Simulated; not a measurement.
# Cost against result

Saddle point of CH$_{8}$AlNO, singlet (CH₅AlO ([CH3][AlH][OH]) + NH₃ → CH₆AlNO ([CH3][Al]([NH2])[OH]) + H₂; bonds formed: H2–H5; dative contacts that become bonds: Al1–N6; bonds broken: Al1–H2, H5–N6), PBE0-D4/def2-TZVP structure:

Al1  (-0.250, -0.217, 0.224)
H2  (1.158, -1.339, 0.521)
C3  (-0.465, 0.007, -1.697)
O4  (-1.489, -0.613, 1.329)
H5  (1.409, -0.424, 0.896)
N6  (1.004, 0.879, 1.119)
H7  (0.494, 0.183, -2.193)
H8  (-1.115, 0.858, -1.926)
H9  (-0.912, -0.875, -2.165)
H10  (-2.239, -1.165, 1.123)
H11  (1.533, 1.613, 0.670)
H12  (0.871, 1.094, 2.098)
(Å)

Barriers are electronic and count from the start structure reached by relaxing down the imaginary mode.

Program: an electronic-structure code. Basis: as named in each row. Cores are frozen in the correlated methods. B3LYP uses VWN-RPA correlation. Extrapolation: Hartree–Fock as exp(−7.88 √X), correlation as X^−2.97.

Times are rough, for one single point on 4 threads of a shared host (AMD EPYC 9R45).

The estimate by CCSD(T) at an estimated basis limit (MP2 extrapolated from triple and quadruple zeta, plus CCSD(T) − MP2 in triple zeta) is 30.98 kcal/mol.

| method | basis | time (s) | barrier (kcal/mol) | method less estimate |
| --- | --- | --- | --- | --- |
| HF | STO-3G | under 1 | 55.16 | 24.18 |
| PBE-D4 | STO-3G | under 1 | 26.81 | -4.17 |
| SPW92 | def2-SVP | under 1 | 22.12 | -8.86 |
| B3LYP-D4 | 6-31G | under 1 | 36.23 | 5.25 |
| PBE-D4 | def2-SVP | under 1 | 25.10 | -5.88 |
| PBE0-D4 | def2-SVP | under 1 | 29.09 | -1.89 |
| SPW92 | def2-TZVPP | under 1 | 21.42 | -9.56 |
| PBE-D4 | def2-TZVPP | under 1 | 24.33 | -6.65 |
| BLYP-D4 | def2-TZVPP | under 1 | 25.94 | -5.04 |
| B3LYP-D4 | def2-TZVPP | under 1 | 28.63 | -2.35 |
| BHLYP-D4 | def2-TZVPP | under 1 | 32.95 | 1.98 |
| PBE0-D4 | def2-TZVPP | 1 | 27.88 | -3.10 |
| CAM-B3LYP-D4 | def2-TZVPP | 1 | 29.99 | -0.98 |
| r2SCAN-D4 | def2-TZVPP | 1 | 25.94 | -5.03 |
| wB97M-V | def2-SVP | 1 | 31.15 | 0.18 |
| CCSD(T) | def2-SVP | 1 | 34.54 | 3.56 |
| r2SCAN0-D4 | def2-TZVPP | 1 | 28.76 | -2.22 |
| B2PLYP | def2-TZVPP | 2 | 29.77 | -1.20 |
| PBE-QIDH | def2-TZVPP | 2 | 30.46 | -0.52 |
| RPA on PBE | def2-TZVPP | 2 | 31.39 | 0.41 |
| wB97X-V | def2-TZVPP | 2 | 30.98 | 0.00 |
| B97M-V | def2-TZVPP | 2 | 29.94 | -1.04 |
| wB97M-V | def2-TZVPP | 2 | 30.53 | -0.45 |
| MP2 | def2-QZVPP | 7 | 29.75 | -1.23 |
| CCSD(T) | def2-TZVPP | 34 | 31.56 | 0.59 |

All methods are single points on the PBE0-D4 structures.

The T1 diagnostic stays at or below 0.012.

The step is the kind of exchange with an N–H group that builds nitride films in atomic layer and chemical vapour deposition.

Labels in which every atom is bracketed show which atoms are joined, not bond orders.
